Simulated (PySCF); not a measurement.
Species: CH₇B₂NO.
Cartesian coordinates in Å at the PBE0-D3(BJ)/def2-SVP level; atoms count from 1:
```
atom  x, y, z in Å
B1     2.6098    0.1477   -0.2891
N2     1.3281   -0.4310   -0.3274
B3     0.0927    0.2061    0.0254
O4    -1.0420   -0.5189   -0.0745
C5    -2.3020   -0.0089    0.2699
H6     3.5722   -0.5111   -0.6116
H7     2.7256    1.2969    0.0671
H8     1.2480   -1.3989   -0.6288
H9     0.0818    1.3570    0.4003
H10   -2.9820   -0.0937   -0.5920
H11   -2.7255   -0.5967    1.0997
H12   -2.2469    1.0486    0.5771
```

Computed, not measured: TDDFT PBE0/def2-SVPD, vertical, gas phase, core orbitals frozen in the response (PySCF).

Ground-to-excited transition dipoles (e·a0, same axes as the geometry; the sign carries no meaning), for the states with f of 0.002 or more among the lowest 9:

| state | E (eV) | μx | μy | μz |
| --- | --- | --- | --- | --- |
| S2 | 7.080 | 1.568 | 0.132 | -0.140 |
| S3 | 7.236 | -0.109 | -0.058 | 0.150 |
| S4 | 7.952 | 0.042 | -0.109 | 0.341 |
| S5 | 8.371 | 0.327 | -0.166 | -0.090 |
| S7 | 8.447 | -0.029 | -0.008 | 0.099 |
| S8 | 8.502 | -0.140 | 0.075 | 0.033 |
| S9 | 8.546 | 0.058 | -0.113 | -0.052 |

What oscillator strength does each state have?

f = (2/3) ΔE |μ|² with ΔE in hartree (27.2114 eV).

```tsv
state	|μ|² (au)	|μ| (D)	f
S2	2.496	4.02	0.433
S3	0.038	0.49	0.007
S4	0.130	0.92	0.025
S5	0.143	0.96	0.029
S7	0.011	0.26	0.002
S8	0.026	0.41	0.005
S9	0.019	0.35	0.004
```

Which bond between heavy atoms lies closest to the direction of the S2 transition dipole?

B1–N2, at 21° from it; next O4–C5 at 28°.

What angle do the transition dipoles of S2 and S5 make?

|cos θ| = |μa·μb| / (|μa| |μb|) = 0.84, so θ ≈ 32° (taken between 0 and 90°, since the signs are arbitrary).

How is the summed strength of these states shared among x, y and z?

(2/3) Σ ΔE μα² gives 0.456 for x, 0.015 for y and 0.034 for z, 0.506 in all.

What peak molar absorption coefficient would the strongest computed level give as a lone Gaussian band 0.5 eV wide at half height?

ε(max) = 2.175×10⁸ f / FWHM, with the width in cm⁻¹. S2: 2.175×10⁸ × 0.4330 / 4033 ≈ 23000 L mol⁻¹ cm⁻¹.

The vertical ionisation energy (ΔSCF) is 10.52 eV, 1.98 eV above S9.

Hardware: one thread, x86-64 server, no GPU, shared host. Cost: 89 s wall.

One conformer stands for the species.
